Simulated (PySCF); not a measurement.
Nuclear repulsion and electron count by hand

System: CCl$_{3}$ (SMILES Cl[C-](Cl)Cl), charge -1, singlet, geometry from GFN2-xTB. Level: HF/6-311G** run with PySCF. Sums are taken with unrounded values, so a last digit can differ.

Coordinates (Å):

```
atom         x         y         z
----  --------  --------  --------
C1    -0.01109  -0.01005   0.65820
Cl2    0.00076   1.66832  -0.05198
Cl3    1.44533  -0.83229  -0.06583
Cl4   -1.44217  -0.83249  -0.11450
```

Task: Work out the nuclear repulsion energy and the numbers of alpha and beta electrons.

Result: In atomic units each pair adds Z_i Z_j / r_ij, with r in bohr (1 bohr = 0.529177 Å).
| pair | r (Å) | r (bohr) | Z_i Z_j | term (Eh) |
|---|---|---|---|---|
| C1-Cl2 | 1.8225 | 3.4440 | 102 | 29.6168 |
| C1-Cl3 | 1.8225 | 3.4440 | 102 | 29.6168 |
| C1-Cl4 | 1.8225 | 3.4440 | 102 | 29.6168 |
| Cl2-Cl3 | 2.8879 | 5.4574 | 289 | 52.9560 |
| Cl2-Cl4 | 2.8879 | 5.4574 | 289 | 52.9560 |
| Cl3-Cl4 | 2.8879 | 5.4574 | 289 | 52.9560 |
The sum is 247.7184 Eh; PySCF gives 247.7184 Eh. The atomic numbers add up to 57, so at charge -1 there are 58 electrons; multiplicity 1 means 0 unpaired, so 29 alpha and 29 beta.
